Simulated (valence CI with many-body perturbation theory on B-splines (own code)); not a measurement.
**Energy levels of Fr LXXIV**

Level of theory: relativistic CI+MBPT: four valence electrons over a frozen Dirac-Fock core [Ne], radial functions for each j: 9 s, 9 p, 8 d, 6 f, 3 g, 1 h, with the one-electron correlation potential Σ1 (screened to all orders), the two-electron term Σ2, the three-electron term Σ3, Breit, model QED; selected single and double excitations, second order for the rest, scaled by the run's own slope (own B-spline code, finite nucleus).

The last digits are not significant, and no measured levels were compared; by estimate large intervals hold to a few tenths of a per cent, small ones and those within an open d or f shell to about a per cent.

Levels 1 to 42 of 42, with energies above the lowest level, (3s^2 3p1/2^2) J=0. "Leading %" is the weight of the configuration and term that name the level; weights of strongly mixed levels are sums over their largest components and can fall short, so below about 35 % the name and the second component can differ from the true leading terms, or belong to a minority configuration. In the jj column 3d3/2^4 stands for four electrons in 3d with j = 3/2. Lifetimes count E1, E2, E3, M1 and M2 decay at the calculated energies, and are blank where another channel may lead or the interval is too uncertain; long ones can be off by a factor of two.

| No. | Configuration | Term | J | E (Ry) | Leading % | Lifetime | g | Second component | Leading jj |
| --- | --- | --- | --- | --- | --- | --- | --- | --- | --- |
| 1 | 3s2 3p2 | 3P | 0 | 0.00 | 68 |  |  | 32 % 3s2 3p2 1S | 3s^2 3p1/2^2 (100 %) |
| 2 | 3s2 3p2 | 3P | 1 | 56.99 | 100 | 354 ps | 1.483 |  | 3s^2 3p1/2 3p3/2 (100 %) |
| 3 | 3s2 3p2 | 1D | 2 | 57.80 | 65 | 9.56 ns | 1.151 | 34 % 3s2 3p2 3P | 3s^2 3p1/2 3p3/2 (100 %) |
| 4 | 3s 3p3 | 3P° | 2 | 73.30 | 48 | 21.8 ps | 1.495 | 25 % 3s 3p3 5S° | 3s 3p1/2^2 3p3/2 (98 %) |
| 5 | 3s 3p3 | 3D° | 1 | 75.57 | 24 | 391 fs | 1.044 | 24 % 3s 3p3 1P° | 3s 3p1/2^2 3p3/2 (77 %) |
| 6 | 3s2 3p 3d | 3F° | 2 | 76.85 | 74 | 59.3 ps | 0.749 | 19 % 3s2 3p 3d 1D° | 3s^2 3p1/2 3d3/2 (99 %) |
| 7 | 3s2 3p 3d | 3D° | 1 | 81.17 | 40 | 50.2 fs | 0.891 | 24 % 3s2 3p 3d 1P° | 3s^2 3p1/2 3d3/2 (77 %) |
| 8 | 3s2 3p 3d | 3P° | 2 | 91.30 | 47 | 1.33 ps | 1.275 | 34 % 3s2 3p 3d 3D° | 3s^2 3p1/2 3d5/2 (98 %) |
| 9 | 3s2 3p 3d | 3F° | 3 | 91.48 | 48 | 1.82 ps | 1.095 | 29 % 3s2 3p 3d 1F° | 3s^2 3p1/2 3d5/2 (100 %) |
| 10 | 3s 3p2 3d | 3D | 1 | 93.57 | 47 | 11.2 ps | 0.455 | 35 % 3s 3p2 3d 5F | 3s 3p1/2^2 3d3/2 (100 %) |
| 11 | 3s 3p2 3d | 3D | 2 | 94.27 | 30 | 11.5 ps | 1.103 | 16 % 3s 3p2 3d 5F | 3s 3p1/2^2 3d3/2 (99 %) |
| 12 | 3s 3p2 3d | 3D | 3 | 107.60 | 37 | 1.69 ps | 1.328 | 18 % 3s 3p2 3d 5D | 3s 3p1/2^2 3d5/2 (99 %) |
| 13 | 3s 3p2 3d | 3F | 2 | 108.88 | 26 | 1.58 ps | 1.031 | 21 % 3s 3p2 3d 1D | 3s 3p1/2^2 3d5/2 (99 %) |
| 14 | 3s2 3p2 | 3P | 2 | 115.48 | 65 | 71.0 ps | 1.309 | 34 % 3s2 3p2 1D | 3s^2 3p3/2^2 (99 %) |
| 15 | 3s2 3p2 | 1S | 0 | 117.31 | 67 | 96.9 ps |  | 32 % 3s2 3p2 3P | 3s^2 3p3/2^2 (99 %) |
| 16 | 3s 3p3 | 3D° | 2 | 129.30 | 49 | 474 fs | 1.522 | 45 % 3s 3p3 5S° | 3s 3p1/2 3p3/2^2 (96 %) |
| 17 | 3s 3p3 | 3D° | 3 | 131.06 | 95 | 669 fs | 1.305 |  | 3s 3p1/2 3p3/2^2 (95 %) |
| 18 | 3s 3p3 | 3P° | 0 | 131.94 | 82 | 397 fs |  | 17 % 3s2 3p 3d 3P° | 3s 3p1/2 3p3/2^2 (82 %) |
| 19 | 3s 3p3 | 1D° | 2 | 133.18 | 51 | 199 fs | 1.088 | 16 % 3s2 3p 3d 3D° | 3s 3p1/2 3p3/2^2 (66 %) |
| 20 | 3s 3p3 | 3P° | 1 | 133.35 | 28 | 244 fs | 1.255 | 19 % 3s 3p3 3S° | 3s 3p1/2 3p3/2^2 (77 %) |
| 21 | 3s 3p3 | 3P° | 1 | 134.49 | 31 | 73.4 fs | 1.323 | 29 % 3s 3p3 3S° | 3s 3p1/2 3p3/2^2 (98 %) |
| 22 | 3s2 3p 3d | 3F° | 3 | 137.23 | 48 | 113 fs | 1.066 | 38 % 3s2 3p 3d 1F° | 3s^2 3p3/2 3d3/2 (95 %) |
| 23 | 3s2 3p 3d | 3P° | 1 | 137.95 | 42 | 57.8 fs | 1.116 | 30 % 3s2 3p 3d 3D° | 3s^2 3p3/2 3d3/2 (77 %) |
| 24 | 3s2 3p 3d | 3D° | 2 | 138.01 | 35 | 46.2 fs | 1.051 | 25 % 3s 3p3 1D° | 3s^2 3p3/2 3d3/2 (63 %) |
| 25 | 3s2 3p 3d | 3P° | 0 | 138.02 | 82 | 72.1 fs |  | 17 % 3s 3p3 3P° | 3s^2 3p3/2 3d3/2 (82 %) |
| 26 | 3s2 3p 3d | 3F° | 4 | 147.70 | 99 | 194 ps | 1.232 |  | 3s^2 3p3/2 3d5/2 (99 %) |
| 27 | 3s 3p2 3d | 5F | 2 | 148.00 | 32 | 1.37 ps | 1.121 | 14 % 3s 3p2 3d 3P | 3s 3p1/2 3p3/2 3d3/2 (81 %) |
| 28 | 3s 3p2 3d | 5D | 0 | 148.50 | 76 | 6.16 ps |  | 14 % 3s 3p2 3d 3P | 3s 3p1/2 3p3/2 3d3/2 (96 %) |
| 29 | 3s2 3p 3d | 1D° | 2 | 148.66 | 43 | 2.02 ps | 1.210 | 43 % 3s2 3p 3d 3P° | 3s^2 3p3/2 3d5/2 (98 %) |
| 30 | 3s 3p2 3d | 5D | 1 | 148.71 | 49 | 3.73 ps | 1.105 | 23 % 3s 3p2 3d 5F | 3s 3p1/2 3p3/2 3d3/2 (100 %) |
| 31 | 3s 3p2 3d | 5F | 3 | 149.23 | 41 | 3.37 ps | 1.113 | 35 % 3s 3p2 3d 3F | 3s 3p1/2 3p3/2 3d3/2 (99 %) |
| 32 | 3p4 | 3P | 2 | 150.20 | 35 | 227 fs | 1.219 | 18 % 3p4 1D | 3p1/2^2 3p3/2^2 (53 %) |
| 33 | 3s2 3p 3d | 3D° | 3 | 150.50 | 65 | 777 fs | 1.205 | 32 % 3s2 3p 3d 1F° | 3s^2 3p3/2 3d5/2 (97 %) |
| 34 | 3s 3p2 3d | 3G | 4 | 150.82 | 32 | 15.5 ps | 1.135 | 20 % 3s 3p2 3d 1G | 3s 3p1/2 3p3/2 3d3/2 (98 %) |
| 35 | 3s2 3p 3d | 1P° | 1 | 151.49 | 62 | 1.06 ps | 1.069 | 26 % 3s2 3p 3d 3P° | 3s^2 3p3/2 3d5/2 (98 %) |
| 36 | 3p4 | 1S | 0 | 151.55 | 43 | 190 fs |  | 23 % 3p4 3P | 3p1/2^2 3p3/2^2 (66 %) |
| 37 | 3s 3p2 3d | 3F | 2 | 152.01 | 53 | 197 fs | 0.906 | 9 % 3s 3p2 3d 3P | 3s 3p1/2 3p3/2 3d3/2 (86 %) |
| 38 | 3s 3p2 3d | 3D | 3 | 152.74 | 32 | 104 fs | 1.201 | 18 % 3s 3p2 3d 1F | 3s 3p1/2 3p3/2 3d3/2 (98 %) |
| 39 | 3s 3p2 3d | 3P | 1 | 153.16 | 29 | 97.6 fs | 1.599 | 25 % 3s 3p2 3d 5P | 3s 3p1/2 3p3/2 3d3/2 (99 %) |
| 40 | 3s 3p2 3d | 3G | 3 | 153.48 | 39 | 93.9 fs | 0.976 | 20 % 3s 3p2 3d 3F | 3s 3p1/2 3p3/2 3d3/2 (99 %) |
| 41 | 3s 3p2 3d | 3D | 2 | 153.57 | 25 | 64.5 fs | 1.318 | 17 % 3s 3p2 3d 5P | 3s 3p1/2 3p3/2 3d3/2 (83 %) |
| 42 | 3s 3p2 3d | 3D | 1 | 153.59 | 47 | 82.2 fs | 0.831 | 14 % 3s 3p2 3d 1P | 3s 3p1/2 3p3/2 3d3/2 (99 %) |

The ionisation energy to 3s2 3p 2P°_1/2 of the next ion comes out as 9895.7 eV (NIST: 9890 ± 90 eV (theoretical)). All 42 levels together are meant to be complete up to 155.20 Ry.

The calculation behind this took 34 s of wall time on one thread of Arm Neoverse V1. The host was shared with other jobs.
